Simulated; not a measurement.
Several settings on one geometry of Ge3C2 (the lowest singlet isomer of a short search) (that of the charge 0 singlet, PBE-D4/def2-SVP). The program on 4 threads of Intel Xeon on a shared host; times are rough.

```xyz
5

Ge    1.969   -0.717   -1.168
Ge   -2.012    0.809    1.160
Ge    0.009   -1.241    0.524
C    -0.541    0.776    0.073
C     0.574    0.373   -0.590
```

Totals from different functionals, basis sets or treatments of relativity can't be compared as stabilities.

LC-ωPBE has ω = 0.4 bohr⁻¹.

Scalar relativity in a set contracted without it gives distorted totals.

The spins typed aren't always the lowest for that charge.

**Question.** Give the basis size and estimate the energy, ⟨S²⟩, dipole and time of these runs.

```
run                        method  charge    state                                                                                                                                       further keys
  1  RKS PBE-D3(BJ)-ATM/def2-SVPD       0  singlet                                                                             nuclear_model: gaussian; scf: {lower_state_search: full}; forces asked
  2          UKS PBE0/def2-mTZVPP       0  triplet                                                  pseudopotentials: {relativity: scalar}; scf: {omitted_lower_state_checks: [starts]}; forces asked
  3       RKS LC-ωPBE/def2-mTZVPP       0  singlet                                                                                                        scf: {omitted_lower_state_checks: [starts]}
  4              ROKS PBE0/STO-3G      -1  doublet  point_charges: [{charge: -1.00, position_ang: [6.162, 0.830, -0.165]}]; accuracy: high; scf: {omitted_lower_state_checks: [starts]}; forces asked
  5                    RHF/STO-3G       0  singlet                                                                                                     scf: {lower_state_search: light}; forces asked
```

**Answer.** 
```
run  functions  energy (Eh)  ⟨S²⟩  dipole (D)  wall time
  1        154   -6305.2715     –        1.29        6 s
  2        146   -6357.7672  2.01        0.33      9.5 s
  3        146   -6306.1973     –           –      2.5 s
  4         64   -6233.3427     –           –      4.6 s
  5         64   -6229.8577     –        0.47      1.2 s
```

The highest occupied level of an anion often lies above zero with these methods, and sets without diffuse functions describe the outer electron poorly.
